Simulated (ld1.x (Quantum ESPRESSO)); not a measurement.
**Scattering properties, PAW potential for phosphorus (P)**

* Element: P
* Generator: ld1.x (Quantum ESPRESSO) 7.5
* Type: PAW
* Functional: PW91
* Relativity: scalar-relativistic
* Frozen core: [He]
* Valence charge: 13
* Reference configuration: 2s2 2p6 3s1.75 3p3.25
* Partial waves: 2s (bound): rcut 0.30, rcutus 0.35 bohr; 3s (bound): rcut 0.30, rcutus 0.35 bohr; 2p (bound): rcut 0.70, rcutus 0.75 bohr; 3p (bound): rcut 0.70, rcutus 0.75 bohr
* Local potential: all-electron potential smoothed inside 0.30 bohr (lloc = -1)
* Core correction: a·sin(br)/r model core, default radius (ld1.x builds one for every PAW set, though the input has nlcc=.false.)
* Augmentation charge: BESSEL, radius 0.25 bohr

The phase is arctan(r·u′/u) with u = r·R(r), unwrapped; energies in Ry, scanned from -15 to 5 Ry. A pole is an energy at which the radial function vanishes at the test radius. The pseudo phase is shifted by a multiple of π to meet the all-electron one at the reference energy, and phase errors are pseudo minus all-electron; the curves can meet again beyond the range given. Levels narrower than the energy grid can be missing from the lists of poles.

```tsv
channel	radius (bohr)	reference energy (Ry)	poles, all-electron	poles, pseudo	unbroken range about the reference energy with phases within 0.05 rad	phase error 1 Ry above the reference energy (rad)
s	0.85	-1.04	-9.30	-9.29	the whole range	-0.000
p	0.85	-0.42	-6.46	-6.53, 1.67	below 1.2	-0.005
```

The ghost test of this file was not conclusive. Its overlap operator is not positive definite in a basis up to 400 Ry (lowest eigenvalue p -0.40), so the file is unfit for use: the generalised eigenproblem breaks down once the basis is large enough, and its test numbers describe a broken file.

Phases in the p channel:

| E (Ry) | all-electron | pseudo |
| --- | --- | --- |
| -15.00 | 1.069 | 1.040 |
| -14.52 | 1.036 | 1.006 |
| -14.04 | 0.995 | 0.964 |
| -13.56 | 0.944 | 0.912 |
| -13.08 | 0.878 | 0.844 |
| -12.60 | 0.788 | 0.753 |
| -12.12 | 0.663 | 0.626 |
| -11.64 | 0.482 | 0.445 |
| -11.16 | 0.218 | 0.186 |
| -10.68 | -0.137 | -0.158 |
| -10.20 | -0.523 | -0.531 |
| -9.72 | -0.847 | -0.847 |
| -9.24 | -1.078 | -1.076 |
| -8.76 | -1.236 | -1.236 |
| -8.28 | -1.347 | -1.348 |
| -7.80 | -1.429 | -1.431 |
| -7.32 | -1.490 | -1.494 |
| -6.84 | -1.539 | -1.544 |
| -6.36 | -1.579 | -1.584 |
| -5.88 | -1.612 | -1.617 |
| -5.40 | -1.640 | -1.646 |
| -4.92 | -1.665 | -1.671 |
| -4.44 | -1.687 | -1.692 |
| -3.96 | -1.707 | -1.712 |
| -3.48 | -1.726 | -1.730 |
| -3.00 | -1.743 | -1.747 |
| -2.52 | -1.760 | -1.763 |
| -2.04 | -1.775 | -1.778 |
| -1.56 | -1.791 | -1.792 |
| -1.08 | -1.806 | -1.806 |
| -0.60 | -1.821 | -1.821 |
| -0.12 | -1.835 | -1.836 |
| 0.36 | -1.850 | -1.853 |
| 0.84 | -1.865 | -1.877 |
| 1.32 | -1.881 | -1.945 |
| 1.80 | -1.897 | -4.899 |
| 2.28 | -1.914 | -4.987 |
| 2.76 | -1.931 | -5.012 |
| 3.24 | -1.950 | -5.030 |
| 3.72 | -1.969 | -5.045 |
| 4.20 | -1.990 | -5.059 |
| 4.68 | -2.012 | -5.072 |

Cost: the calculation behind this took 2.2 s of wall time on one thread (processor not recorded).
